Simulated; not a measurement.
Reactions of CH₆BClSSi, SMILES `BS[SiH](C)Cl`.

Program: an electronic-structure code. Geometries: PBE0-D4/def2-TZVP. ΔE: electronic, gas phase. CBS: MP2 limit from def2 TZ/QZ plus the TZ coupled-cluster correction, frozen cores. This one scheme is used for every species. Double bonds are as drawn, so ΔE can hold a change between cis and trans. Functionals use def2-TZVPP. B3LYP here is the variant with VWN-RPA as its local correlation; programs differ in this. Elements past krypton have def2 core potentials. For Br, I outer-core shells are correlated without core-valence functions, which leaves a few kJ/mol of doubt a bond. Scalar relativity is left out up to krypton. One conformer a species, not always the lowest.

```
                                                                         reaction  B3LYP-D4 (kJ/mol)  ωB97X-V (kJ/mol)  MP2/CBS(def2) (kJ/mol)  r2SCAN-D4 (kJ/mol)  CCSD(T)/CBS(def2) (kJ/mol)
                                       `BS[SiH](C)Cl` + HI → `C[SiH](Cl)I` + `BS`                -32               -32                     -39                 -32                         -34
                            `BS[SiH](C)Cl` + `CC(N)O` → `BNC(C)O` + `C[SiH](S)Cl`                -65               -62                     -58                 -60                         -60
                      `BS[SiH](C)Cl` + `CB/C=C/Br` → `C[SiH](Cl)Br` + `BS/C=C/BC`                -63               -62                     -65                 -64                         -64
                              `BS[SiH](C)Cl` + `BNCC` → `BN(B)CC` + `C[SiH](S)Cl`                 -6                -8                      -8                   0                          -8
                          `BS[SiH](C)Cl` + `O=COC=S` → `C[SiH](Cl)OC=S` + `BSC=O`                -31               -22                     -26                 -28                         -27
                                     `BS[SiH](C)Cl` + HCl → `C[SiH](Cl)Cl` + `BS`                -48               -50                     -45                 -49                         -45
`BS[SiH](C)Cl` + `C[SiH2][Al]([F])[Cl]` → `C[SiH](Cl)[Al]([F])[Cl]` + `BS[SiH2]C`                  9                10                      11                  11                          10
                            `BS[SiH](C)Cl` + `OC(O)I` → `C[SiH](Cl)I` + `BSC(O)O`                -32               -36                     -36                 -36                         -35
                                          `BS[SiH](C)Cl` + H₂ → `BS[SiH2]C` + HCl                 85                83                      97                  90                          86
                                `BS[SiH](C)Cl` + `OCCO` → `BOCCO` + `C[SiH](S)Cl`                -52               -50                     -44                 -44                         -48
```

Largest T1 diagnostic: 0.018, for `O=COC=S`.

Wall-clock times of runs on species here (2 to 14 atoms): PBE0-D4/def2-TZVPP single point (25 runs), 0.05 to 5.5 s each on 2 to 4 threads; B3LYP-D4/def2-TZVPP single point (25 runs), 0.1 to 8 s each on 2 to 4 threads; r2SCAN-D4/def2-TZVPP single point (25 runs), 0.2 to 8 s each on 2 to 4 threads; PBE0-D4/def2-TZVP relaxation (25 runs), 0.15 to 73 s each on 2 to 4 threads; PBE0-D4/def2-TZVP vibrational analysis (17 runs), 0.15 s to 3.6 min each on 2 to 4 threads; CCSD(T)/def2-TZVPP single point (25 runs), 0.1 s to 11 min each on 2 to 4 threads, plus one NVIDIA H100 GPU for one of the runs. They ran on various AMD EPYC, Arm Neoverse and Intel Xeon processors (where recorded). Some hosts and some GPUs were shared, so the times are rough. The program was a development build.
